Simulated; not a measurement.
Mg IV, configuration 1s1 2s2 2p5 3s1 (not the ground configuration).

All-electron calculation, scalar-relativistic Kohn-Sham, SCAN, spin-unpolarised, spherical densities, finite nucleus; meta-GGA in the generalised Kohn-Sham scheme; Fermi nuclear charge, rms radius 3.057 fm. Program: a radial shooting solver on a logarithmic mesh with Libxc functionals.

Energy parts (eV):
part                     energy
total                 -3995.934
kinetic                3998.643
electron-nucleus      -9371.244
Hartree                1691.576
exchange-correlation   -314.910

Orbitals (lengths in bohr, moments of r in powers of bohr; <r^-3> diverges for s and p1/2; r(90%) holds 90 % of the orbital's charge):
\begin{tabular}{lrrrrr}
orbital & occ. & eigenvalue (eV) & <r^-3> & r(90%) & <1/r> \\ \hline
1s & 1 & -1444.473 & - & 0.227 & 11.87 \\
2s & 2 & -157.3078 & - & 0.976 & 2.356 \\
2p & 5 & -124.9943 & 37.32 & 0.951 & 2.287 \\
3s & 1 & -37.0359 & - & 2.91 & 0.6856 \\
\end{tabular}

The highest occupied level is 3s at -37.036 eV. The density falls to 0.001 e/bohr^3 at r = 3.16 bohr. The electron density at the nucleus is 660.9 e/bohr^3 (large components only).

Timing: the run behind this took 0.16 s on one thread of Arm Neoverse N1. The host was shared with other jobs.
